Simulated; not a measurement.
`CC[As]([SiH3])C(C)C` + H₂ → `CC[AsH][SiH3]` + propane  (hydrogenolysis of the As–C bond)

Isolated molecules relaxed with PBE0-D4/def2-TZVP; ΔE leaves out vibrations. CCSD(T)/CBS adds triple-zeta CCSD(T) − MP2 to the extrapolated MP2 energy (def2 sets, frozen cores). This one scheme is used for every species. DFT in def2-TZVPP. For As outer-core shells are correlated without core-valence functions, which leaves a few kJ/mol of doubt a bond. Scalar relativity is left out up to krypton. One conformer a species, not always the lowest.

`CC[As]([SiH3])C(C)C`:

```xyz
22

C    -0.182    3.090    0.358
C    -0.127    1.670    0.893
As   -0.994    0.388   -0.348
Si    0.730    0.363   -1.963
C    -0.585   -1.331    0.587
C     0.878   -1.592    0.888
C    -1.211   -2.472   -0.198
H     0.392    3.193   -0.567
H     0.233    3.799    1.080
H    -1.209    3.396    0.142
H    -0.679    1.590    1.833
H     0.903    1.368    1.088
H     0.707   -0.921   -2.717
H     0.504    1.469   -2.932
H     2.087    0.541   -1.372
H    -1.128   -1.216    1.533
H     1.452   -1.739   -0.032
H     0.988   -2.503    1.486
H     1.343   -0.776    1.445
H    -2.275   -2.306   -0.377
H    -1.102   -3.417    0.344
H    -0.724   -2.596   -1.170
```

H₂:

```xyz
2

H     0.107   -0.178   -0.310
H    -0.107    0.178    0.310
```

`CC[AsH][SiH3]`:

```xyz
13

C     1.045   -1.646   -1.078
C     0.540   -0.720    0.014
As   -1.195    0.110   -0.490
Si   -1.217    1.751    1.206
H     1.974   -2.137   -0.775
H     1.246   -1.098   -2.002
H     0.315   -2.426   -1.309
H     0.350   -1.274    0.937
H     1.270    0.058    0.243
H    -0.610    1.089   -1.503
H    -2.254    2.771    0.898
H     0.100    2.427    1.362
H    -1.562    1.096    2.497
```

`CCC`:

Cartesian coordinates in Å:
```
C -0.608 -0.940 0.631
C -0.052 0.456 0.408
C 0.646 0.602 -0.933
H 0.188 -1.690 0.598
H -1.336 -1.201 -0.143
H -1.106 -1.027 1.599
H -0.864 1.188 0.479
H 0.648 0.703 1.213
H 1.039 1.612 -1.076
H -0.041 0.393 -1.758
H 1.483 -0.096 -1.019
```

| level | ΔE (kJ/mol) |
| --- | --- |
| r2SCANh-D4 | -52.7 |
| MP2/def2-SVP | -50.8 |
| MP2/def2-TZVPP | -33.7 |
| CCSD(T)/def2-TZVPP | -45.7 |

(1) What does CCSD(T)/CBS give? (An estimate is asked.)

Largest T1 diagnostic among the species: 0.011.

Answers

(1) Computed: -44.6 kJ/mol. The listed levels differ from it by -8.1, -6.2, 10.9, -1.1 kJ/mol.

In def2-TZVPP, CCSD(T) changes the Hartree–Fock value by +53.0 kJ/mol (the triples alone add +9.9 kJ/mol) and MP2 changes it by +64.9 kJ/mol. Leaving LDA and LC-ωPBE aside and taking each functional with its dispersion term where it has one, the values, not all of them listed here, spread over 27.2 kJ/mol, from B2PLYP to revPBE-D4. LDA lies +18.3 kJ/mol from PBE without D4.

CCSD(T)/CBS has its own doubt, a few kJ/mol and more with outer-core shells, so smaller differences from it don't rank the levels.

Wall-clock times of runs on species here (2 to 22 atoms): revPBE-D4/def2-TZVPP single point (4 runs), 0.1 to 4.6 s each on 2 to 4 threads, plus one NVIDIA H100 GPU for one of the runs; PBE0-D4/def2-TZVPP single point (4 runs), 0.05 to 4.7 s each on 2 to 4 threads, plus one NVIDIA H100 GPU for one of the runs; r2SCANh-D4/def2-TZVPP single point (4 runs), 0.2 to 6 s each on 2 to 4 threads, plus one NVIDIA H100 GPU for one of the runs; LC-wPBE/def2-TZVPP single point, 6 s on one NVIDIA H100 GPU, with 4 threads; PBE0-D4/def2-TZVP relaxation (4 runs), 0.15 to 35 s each on 2 to 4 threads, plus one NVIDIA H100 GPU for one of the runs; PBE0-D4/def2-TZVP vibrational analysis (3 runs), 0.15 s to 3.4 min each on 2 to 4 threads. They ran on AMD EPYC 7R13 or Arm Neoverse V2 (where recorded). Some hosts and some GPUs were shared, and the program was a development build.
